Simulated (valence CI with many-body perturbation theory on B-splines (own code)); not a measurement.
Cm⁸⁹⁺: calculated level list

Computed by configuration interaction combined with many-body perturbation theory (CI+MBPT): five valence electrons over a frozen Dirac-Fock core [He], a basis of 11 s, 11 p, 10 d, 8 f, 5 g, 2 h functions for each j, with the one-electron correlation potential Σ1, the two-electron term Σ2, the three-electron term Σ3, Breit, model QED; selected CI, second order for the rest, scaled by the run's own slope (own B-spline code, finite nucleus).

The last digits are not significant, and no measured levels were compared; by estimate large intervals hold to a few tenths of a per cent, small ones and those within an open d or f shell to about a per cent. Among the levels kept, up to 7600 cm⁻¹ of a level comes from second order outside the variational space, and about a tenth of that is noise between levels of different J, which matters for small intervals.

Levels 91 to 135 of 184, with energies above the lowest level, (2s^2 2p1/2^2 2p3/2) J=3/2. "Leading %" is the weight of the configuration and term that name the level; weights of strongly mixed levels are sums over their largest components and can fall short. In the jj column 3d3/2^4 stands for four electrons in 3d with j = 3/2.

```
No.  Configuration  Term    J  E (eV)  Leading %      g     Second component                      Leading jj
 91     2s2.2p2.3s    2P  3/2   24534         55  1.130   34 % 2s2.2p2.3s 2D          2s^2 2p3/2^2 3s (99 %)
 92     2s2.2p2.5p   2P°  3/2   24546         36  1.325  19 % 2s2.2p2.5p 4D°      2s^2 2p1/2^2 5p3/2 (100 %)
 93     2s2.2p2.5d    2D  3/2   24568         44  0.790   31 % 2s2.2p2.5d 4F      2s^2 2p1/2^2 5d3/2 (100 %)
 94     2s2.2p2.3s    2S  1/2   24618         67  1.963   22 % 2s2.2p2.3s 4P          2s^2 2p3/2^2 3s (99 %)
 95     2s2.2p2.5d    2D  5/2   24644         38  1.192   18 % 2s2.2p2.5d 4D      2s^2 2p1/2^2 5d5/2 (100 %)
 96     2s2.2p2.5f   2F°  5/2   24655         43  0.848  29 % 2s2.2p2.5f 4G°      2s^2 2p1/2^2 5f5/2 (100 %)
 97     2s2.2p2.5f   2F°  7/2   24688         38  1.134  17 % 2s2.2p2.5f 2G°      2s^2 2p1/2^2 5f7/2 (100 %)
 98     2s2.2p2.5g    2G  7/2   24689         42  0.880   27 % 2s2.2p2.5g 4H      2s^2 2p1/2^2 5g7/2 (100 %)
 99     2s2.2p2.3p   2D°  5/2   24707         37  1.142  26 % 2s2.2p2.3p 2F°       2s^2 2p3/2^2 3p1/2 (98 %)
100     2s2.2p2.3p   4P°  3/2   24707         28  1.398  19 % 2s2.2p2.3p 4S°       2s^2 2p3/2^2 3p1/2 (98 %)
101     2s2.2p2.5g    2G  9/2   24709         39  1.103   17 % 2s2.2p2.5g 4F      2s^2 2p1/2^2 5g9/2 (100 %)
102     2s2.2p2.3p   2P°  1/2   24800         74  0.630  18 % 2s2.2p2.3p 4D°       2s^2 2p3/2^2 3p1/2 (99 %)
103      2s.2p3.3s   6S°  5/2   24893         50  1.618   41 % 2s.2p3.3s 4D°     2s 2p1/2 2p3/2^2 3s (100 %)
104      2s.2p3.3s   4D°  7/2   24938        100  1.362                          2s 2p1/2 2p3/2^2 3s (100 %)
105      2s.2p3.3s   4S°  3/2   24939         49  1.449   31 % 2s.2p3.3s 4D°      2s 2p1/2 2p3/2^2 3s (99 %)
106      2s.2p3.3s   2D°  5/2   24982         76  1.173   22 % 2s.2p3.3s 4D°     2s 2p1/2 2p3/2^2 3s (100 %)
107      2s.2p3.3p    6P  3/2   25059         41  1.706    20 % 2s.2p3.3p 4D  2s 2p1/2 2p3/2^2 3p1/2 (100 %)
108      2s.2p3.3s   4P°  1/2   25059         85  2.334   14 % 2s.2p3.3s 2P°     2s 2p1/2 2p3/2^2 3s (100 %)
109      2s.2p3.3p    4F  5/2   25071         29  1.306    22 % 2s.2p3.3p 4P  2s 2p1/2 2p3/2^2 3p1/2 (100 %)
110      2s.2p3.3s   2S°  1/2   25094         55  1.059   44 % 2s.2p3.3s 4D°     2s 2p1/2 2p3/2^2 3s (100 %)
111      2s.2p3.3s   4P°  3/2   25094         51  1.456   41 % 2s.2p3.3s 2P°     2s 2p1/2 2p3/2^2 3s (100 %)
112      2s.2p3.3s   2D°  3/2   25096         80  0.938   10 % 2s.2p3.3s 4S°     2s 2p1/2 2p3/2^2 3s (100 %)
113      2s.2p3.3p    2F  7/2   25102         44  1.172    33 % 2s.2p3.3p 4F  2s 2p1/2 2p3/2^2 3p1/2 (100 %)
114      2s.2p3.3s   4S°  3/2   25105         46  1.411   29 % 2s.2p3.3s 2D°     2s 2p1/2 2p3/2^2 3s (100 %)
115      2s.2p3.3s   2D°  5/2   25109         85  1.185   11 % 2s.2p3.3s 4D°     2s 2p1/2 2p3/2^2 3s (100 %)
116      2s.2p3.3s   2P°  1/2   25144         96  0.630                          2s 2p1/2 2p3/2^2 3s (100 %)
117      2s.2p3.3p    4P  5/2   25173         50  1.387    27 % 2s.2p3.3p 2D  2s 2p1/2 2p3/2^2 3p1/2 (100 %)
118      2s.2p3.3p    4D  1/2   25219         72  0.232    22 % 2s.2p3.3p 2P  2s 2p1/2 2p3/2^2 3p1/2 (100 %)
119      2s.2p3.3p    4P  1/2   25243         52  1.508    26 % 2s.2p3.3p 2P  2s 2p1/2 2p3/2^2 3p1/2 (100 %)
120      2s.2p3.3p    2P  3/2   25244         29  1.011    27 % 2s.2p3.3p 4F  2s 2p1/2 2p3/2^2 3p1/2 (100 %)
121      2s.2p3.3p    2F  5/2   25247         62  0.942    17 % 2s.2p3.3p 2D  2s 2p1/2 2p3/2^2 3p1/2 (100 %)
122      2s.2p3.3p    2D  3/2   25253         37  1.039    36 % 2s.2p3.3p 4D  2s 2p1/2 2p3/2^2 3p1/2 (100 %)
123      2s.2p3.3p    2P  3/2   25328         39  1.146    23 % 2s.2p3.3p 2D  2s 2p1/2 2p3/2^2 3p1/2 (100 %)
124      2s.2p3.3p    4P  1/2   25329         42  1.843    33 % 2s.2p3.3p 2S  2s 2p1/2 2p3/2^2 3p1/2 (100 %)
125         2p4.3s    4P  5/2   25616         67  1.412       32 % 2p4.3s 2D       2p1/2^2 2p3/2^2 3s (99 %)
126         2p4.3s    2P  3/2   25632         55  1.136       32 % 2p4.3s 2D       2p1/2^2 2p3/2^2 3s (99 %)
127         2p4.3s    2S  1/2   25717         65  1.966       22 % 2p4.3s 4P       2p1/2^2 2p3/2^2 3s (99 %)
128         2p4.3p   2D°  5/2   25770         37  1.145      26 % 2p4.3p 4D°    2p1/2^2 2p3/2^2 3p1/2 (99 %)
129         2p4.3p   4P°  3/2   25771         30  1.405      18 % 2p4.3p 4S°    2p1/2^2 2p3/2^2 3p1/2 (99 %)
130     2s2.2p2.6s    4P  1/2   25773         45  1.994   33 % 2s2.2p2.6s 2S         2s^2 2p1/2^2 6s (100 %)
131     2s2.2p2.6p   2P°  1/2   25791         48  0.657  37 % 2s2.2p2.6p 4D°      2s^2 2p1/2^2 6p1/2 (100 %)
132         2p4.3p   2P°  1/2   25866         73  0.627      19 % 2p4.3p 4D°    2p1/2^2 2p3/2^2 3p1/2 (99 %)
133     2s2.2p2.6p   2P°  3/2   25964         36  1.328  19 % 2s2.2p2.6p 4D°      2s^2 2p1/2^2 6p3/2 (100 %)
134     2s2.2p2.6d    2D  3/2   25977         44  0.793   31 % 2s2.2p2.6d 4F      2s^2 2p1/2^2 6d3/2 (100 %)
135     2s2.2p2.6d    2D  5/2   26020         38  1.194   18 % 2s2.2p2.6d 4D      2s^2 2p1/2^2 6d5/2 (100 %)
```

Where two levels of one J and parity lie close, their mixing, g and order are uncertain.

Time and hardware: the run behind this took 2.6 min of wall time on one thread of Arm Neoverse V1. The host was shared with other jobs, which can slow a run.
